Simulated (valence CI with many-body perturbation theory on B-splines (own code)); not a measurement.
**Fl31+: electric-dipole lines**

Computed by valence CI with perturbative core correlation (CI+MBPT): five valence electrons over a frozen Dirac-Fock core [Xe] 4f14 5d10, a basis of 7 s, 7 p, 7 d, 7 f, 4 g, 2 h functions for each j, with the one-electron correlation potential Σ1, the two-electron term Σ2, the three-electron term Σ3, Breit, model QED; selected CI, second order for the rest, scaled by the run's own slope (own B-spline code, finite nucleus).

No measured spectrum was set against this ion. As an estimate, large intervals hold to a few tenths of a per cent, small ones and those within an open d or f shell to about a per cent. Core correlation moves these levels by up to 29000 cm⁻¹, and in measured spectra 5 to 20 % of such shifts remained as error; rates that hang on mixing are uncertain with them. Among the levels kept, up to 380 cm⁻¹ of a level comes from second order outside the variational space, and about a tenth of that is noise between levels of different J, which matters for small intervals. The start configuration was taken from a lighter ion of the sequence.

Lines 151 to 188 of 188 in falling wavelength, among levels below 163430 cm⁻¹, chosen from the strongest by gf and those to the six lowest levels. Wavelengths and rates use the calculated energies. Electric multipoles are in the length gauge, E1 and E2 with the static RPA response of the core. Weak lines are less certain than strong ones. Lines between different terms over intervals too small for the method are left out, as are lines whose strength nearly cancels. Where a level lies close to another of its J and parity, the split of strength between their lines is uncertain. The highest levels of a list are the least certain.

Levels are named by their leading jj configuration (3d3/2^4 stands for four electrons in 3d with j = 3/2), which in mixed levels can hold well under half, so a name can repeat and another be missing. Letters in brackets count levels of one name in rising energy.

| λ vac (nm) | Upper | Lower | A (s⁻¹) | S (a.u.) with core polarisation | S without |
| --- | --- | --- | --- | --- | --- |
| 122.6 | (5f5/2^3 5f7/2 6s) J=7/2 [b] | (5f5/2^4 5f7/2) J=5/2 [a] | 2.51e+02 | 1.82e-06 | 2.65e-06 |
| 121.2 | (5f5/2^3 5f7/2 6s) J=3/2 [b] | (5f5/2^4 5f7/2) J=1/2 | 3.73e+04 | 1.31e-04 | 1.95e-04 |
| 120.7 | (5f5/2^3 5f7/2^2) J=5/2 [a] | (5f5/2^4 6s) J=7/2 | 1.85e+02 | 9.66e-07 | 1.59e-06 |
| 119.2 | (5f5/2^3 5f7/2 6s) J=5/2 [b] | (5f5/2^4 5f7/2) J=5/2 [a] | 7.58e+03 | 3.80e-05 | 5.52e-05 |
| 117.9 | (5f5/2^3 5f7/2 6s) J=9/2 [b] | (5f5/2^4 5f7/2) J=7/2 [a] | 3.28e+03 | 2.65e-05 | 3.88e-05 |
| 116.9 | (5f5/2^4 6s) J=5/2 | (5f5/2^5) J=5/2 | 3.88e+04 | 1.84e-04 | 2.67e-04 |
| 116.5 | (5f5/2^3 5f7/2^2) J=7/2 [b] | (5f5/2^4 6s) J=9/2 | 2.27e+03 | 1.42e-05 | 2.16e-05 |
| 115.0 | (5f5/2^3 5f7/2 6s) J=7/2 [b] | (5f5/2^4 5f7/2) J=7/2 [a] | 2.11e+04 | 1.27e-04 | 1.85e-04 |
| 113.0 | (5f5/2^3 5f7/2^2) J=7/2 [c] | (5f5/2^4 6s) J=9/2 | 4.03e+02 | 2.30e-06 | 3.39e-06 |
| 112.0 | (5f5/2^3 5f7/2 6s) J=5/2 [b] | (5f5/2^4 5f7/2) J=7/2 [a] | 1.40e+03 | 5.85e-06 | 8.91e-06 |
| 112.0 | (5f5/2^3 5f7/2^2) J=9/2 [b] | (5f5/2^4 6s) J=9/2 | 2.54e+03 | 1.76e-05 | 2.56e-05 |
| 111.6 | (5f5/2^3 5f7/2 6s) J=3/2 [b] | (5f5/2^4 5f7/2) J=3/2 [a] | 1.59e+04 | 4.36e-05 | 6.52e-05 |
| 110.6 | (5f5/2^3 5f7/2^2) J=7/2 [a] | (5f5/2^4 6s) J=7/2 | 1.02e+02 | 5.46e-07 | 7.61e-07 |
| 108.0 | (5f5/2^3 5f7/2 6s) J=7/2 [c] | (5f5/2^4 5f7/2) J=5/2 [a] | 1.52e+04 | 7.57e-05 | 1.09e-04 |
| 107.6 | (5f5/2^3 5f7/2 6s) J=3/2 [b] | (5f5/2^4 5f7/2) J=5/2 [a] | 5.05e+03 | 1.24e-05 | 1.78e-05 |
| 106.4 | (5f5/2^3 5f7/2^2) J=9/2 [c] | (5f5/2^4 6s) J=9/2 | 1.04e+04 | 6.21e-05 | 9.27e-05 |
| 106.0 | (5f5/2^3 5f7/2 6s) J=5/2 [c] | (5f5/2^4 5f7/2) J=3/2 [a] | 3.76e+04 | 1.33e-04 | 1.93e-04 |
| 105.4 | (5f5/2^3 5f7/2 6s) J=5/2 [d] | (5f5/2^4 5f7/2) J=3/2 [a] | 1.64e+03 | 5.69e-06 | 8.17e-06 |
| 104.5 | (5f5/2^3 6s^2) J=9/2 | (5f5/2^4 6s) J=7/2 | 5.82e+01 | 3.28e-07 | 4.44e-07 |
| 102.3 | (5f5/2^3 5f7/2 6s) J=5/2 [c] | (5f5/2^4 5f7/2) J=5/2 [a] | 2.07e+03 | 6.56e-06 | 9.80e-06 |
| 102.1 | (5f5/2^3 5f7/2 6s) J=7/2 [c] | (5f5/2^4 5f7/2) J=7/2 [a] | 2.58e+04 | 1.08e-04 | 1.59e-04 |
| 101.8 | (5f5/2^3 5f7/2 6s) J=5/2 [d] | (5f5/2^4 5f7/2) J=5/2 [a] | 1.49e+04 | 4.66e-05 | 6.80e-05 |
| 100.0 | (5f5/2^3 5f7/2^2) J=7/2 [b] | (5f5/2^4 6s) J=7/2 | 4.99e+02 | 1.97e-06 | 3.02e-06 |
| 99.23 | (5f5/2^3 5f7/2^2) J=5/2 [b] | (5f5/2^4 6s) J=7/2 | 1.43e+01 | 4.14e-08 | 5.79e-08 |
| 97.43 | (5f5/2^3 5f7/2^2) J=7/2 [c] | (5f5/2^4 6s) J=7/2 | 1.90e+03 | 6.95e-06 | 1.06e-05 |
| 97.03 | (5f5/2^3 5f7/2 6s) J=5/2 [c] | (5f5/2^4 5f7/2) J=7/2 [a] | 4.44e+03 | 1.20e-05 | 1.76e-05 |
| 96.68 | (5f5/2^3 5f7/2^2) J=9/2 [b] | (5f5/2^4 6s) J=7/2 | 9.45e+03 | 4.22e-05 | 6.30e-05 |
| 96.56 | (5f5/2^3 5f7/2 6s) J=5/2 [d] | (5f5/2^4 5f7/2) J=7/2 [a] | 4.65e+04 | 1.24e-04 | 1.84e-04 |
| 92.51 | (5f5/2^3 5f7/2^2) J=9/2 [c] | (5f5/2^4 6s) J=7/2 | 4.57e+02 | 1.79e-06 | 2.49e-06 |
| 75.01 | (5f5/2^3 5f7/2 6s) J=7/2 [a] | (5f5/2^5) J=5/2 | 6.13e+03 | 1.02e-05 | 1.50e-05 |
| 72.93 | (5f5/2^3 5f7/2 6s) J=3/2 [a] | (5f5/2^5) J=5/2 | 8.40e+04 | 6.44e-05 | 9.46e-05 |
| 71.34 | (5f5/2^3 5f7/2 6s) J=5/2 [a] | (5f5/2^5) J=5/2 | 3.53e+03 | 3.79e-06 | 5.69e-06 |
| 68.21 | (5f5/2^3 5f7/2 6s) J=7/2 [b] | (5f5/2^5) J=5/2 | 1.16e+04 | 1.46e-05 | 2.14e-05 |
| 67.14 | (5f5/2^3 5f7/2 6s) J=5/2 [b] | (5f5/2^5) J=5/2 | 2.15e+03 | 1.92e-06 | 2.96e-06 |
| 63.43 | (5f5/2^3 5f7/2 6s) J=7/2 [c] | (5f5/2^5) J=5/2 | 1.28e+05 | 1.29e-04 | 1.88e-04 |
| 63.30 | (5f5/2^3 5f7/2 6s) J=3/2 [b] | (5f5/2^5) J=5/2 | 2.97e+03 | 1.49e-06 | 1.71e-06 |
| 61.45 | (5f5/2^3 5f7/2 6s) J=5/2 [c] | (5f5/2^5) J=5/2 | 7.35e+05 | 5.05e-04 | 7.45e-04 |
| 61.26 | (5f5/2^3 5f7/2 6s) J=5/2 [d] | (5f5/2^5) J=5/2 | 6.78e+03 | 4.62e-06 | 6.89e-06 |

Timing: the run behind this took 26 min of wall time on one thread of Intel Xeon at 2.3 GHz. The host was shared, so the time is rough.
